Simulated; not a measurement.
Species: Nb II. Configuration: [Kr] 4d3.5 5d0.5 (fractional occupations, a model configuration).

All-electron calculation, scalar-relativistic Kohn-Sham, SCAN, spin-polarised, spherical densities, finite nucleus; open shells are filled with parallel spins first (spin-orbit coupling, left out, can overturn this in heavy ions); meta-GGA in the generalised Kohn-Sham scheme; Fermi nuclear charge, rms radius 4.324 fm. Program: a radial shooting solver on a logarithmic mesh with Libxc functionals.

Energy parts (Ry):
| part | energy |
|---|---|
| total | -7640.29415 |
| kinetic | 7866.86627 |
| electron-nucleus | -18378.90109 |
| Hartree | 3110.35085 |
| exchange-correlation | -238.61018 |

Orbitals (lengths in bohr, moments of r in powers of bohr; <r^-3> diverges for s and p1/2):
\begin{tabular}{lrrr}
orbital & occ. & eigenvalue (Ry) & <r^-3> \\ \hline
1s down & 1 & -1386.173 & - \\
1s up & 1 & -1386.172 & - \\
2s up & 1 & -195.4427 & - \\
2s down & 1 & -195.4133 & - \\
2p up & 3 & -174.3593 & 2347 \\
2p down & 3 & -174.3374 & 2347 \\
3s up & 1 & -33.57911 & - \\
3s down & 1 & -33.56713 & - \\
3p up & 3 & -26.61624 & 385.2 \\
3p down & 3 & -26.60130 & 384.8 \\
3d up & 5 & -15.30131 & 50.46 \\
3d down & 5 & -15.27371 & 50.42 \\
4s up & 1 & -5.18974 & - \\
4s down & 1 & -5.01609 & - \\
4p up & 3 & -3.38965 & 50.55 \\
4p down & 3 & -3.18599 & 52.67 \\
4d up & 3.5 & -0.94435 & 3.304 \\
5d up & 0.5 & -0.23704 & 0.2108 \\
\end{tabular}

The highest occupied level is 5d up at -3.225 eV. The density falls to 0.001 e/bohr^3 at r = 3.90 bohr. Summed over all electrons, <r^2> = 64.27 bohr^2, which gives a Langevin (diamagnetic) susceptibility term of -50.9 x 10^-6 cm^3/mol. The spin density at the nucleus is -3.574 e/bohr^3 (1s -0.024, 2s -0.726, 3s 0.691, 4s -3.515). Spin moment in Bohr magnetons: 4. The electron density at the nucleus is 8.4e+04 e/bohr^3 (large components only).

Empty levels of this run are not shown, since the potential may be unsettled where no density lies.

Cost: the calculation behind this took 0.2 s of wall time on one thread (processor not recorded).
